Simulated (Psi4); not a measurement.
The Psi4 input:
```
memory 2 GB

molecule mol {
0 3
  Te   -0.000000    0.000000   -0.000000
  Cl    1.505291   -1.911034   -0.165390
  Cl    1.914610    1.501592    0.157462
  Cl   -1.505101    1.917131   -0.067694
  Cl   -1.914799   -1.507689    0.075622
}

set basis sto-3g
set reference uks
set scf_type pk
set puream true
set d_convergence 1e-8
set dft_radial_points 99
set dft_spherical_points 590

energy('revpbe')
print_variables()
```

Give the total energy at the level REVPBE/STO-3G (Psi4 1.11).

-8369.2962 Eh

Estimate the nuclear repulsion energy that REVPBE/STO-3G returns for this input.

1007.3997 Eh

Predict the number of basis functions from REVPBE/STO-3G.

63

The total energy belongs to the triplet set in the input, at a nearly square-planar geometry. It is an excited spin state: TeCl4 has a closed-shell singlet ground state. The SCF solution isn't shown to be the lowest triplet either. The nuclear repulsion depends only on the geometry, and the number of functions only on the basis set and the atoms.
